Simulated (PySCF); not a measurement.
Isomers of C4H9FGe and their computed core-level spectra.

Level of theory: delta-SCF UKS SCAN, pcX-2 on the ionised atom, pcseg-1 elsewhere, spin-free X2C (PySCF). Geometries: PBE0-D3(BJ)/def2-SVP; isolated species, one conformer each.

Line lists (1s up to Mg, 2p3/2 beyond, nothing for Ge; areas count atoms within a level, one atom standing for each set equivalent by bonding):
1. C 1s: 289.96 (area 2), 290.15 (area 1), 292.74 (area 1) eV; F 1s: 691.92 eV
2. C 1s: 290.13 (area 1), 290.14 (area 1), 290.84 (area 1), 292.73 (area 1) eV; F 1s: 692.00 eV
3. C 1s: 290.16 (area 1), 290.65 (area 1), 290.74 (area 1), 292.14 (area 1) eV; F 1s: 691.88 eV

Structures:
A. `[CH2]1[C@H](F)[CH2][Ge@@H]1[CH3]`
B. `F[C@@H]1CC[CH2][GeH2]1`
C. `F[C@@H]1[CH2][GeH2][C@H]1C`

Which list belongs to which compound?

- 1 = A: no other candidate has these counts of sites. C 1s: 289.96 sp3 carbon bound to germanium (×2), 290.15 sp3 carbon bound to germanium, 292.74 sp3 C–F carbon; F 1s: 691.92 alkyl fluorine.
- 2 = C: another candidate has the same counts of sites, so positions decide. C 1s: 290.13 sp3 carbon bound to germanium, 290.14 sp3 carbon bound to germanium, 290.84 methyl carbon, 292.73 sp3 C–F carbon; F 1s: 692.00 alkyl fluorine.
- 3 = B: another candidate has the same counts of sites, so positions decide. C 1s: 290.16 sp3 carbon bound to germanium, 290.65 ring CH2 carbon, 290.74 ring CH2 carbon, 292.14 sp3 C–F carbon; F 1s: 691.88 alkyl fluorine.

Cost: 3 timed runs behind this (inputs of 15 atoms) needed 31 to 94 s of wall time each, on one thread of various Arm Neoverse processors. The hosts were shared with other jobs, which can slow a run.
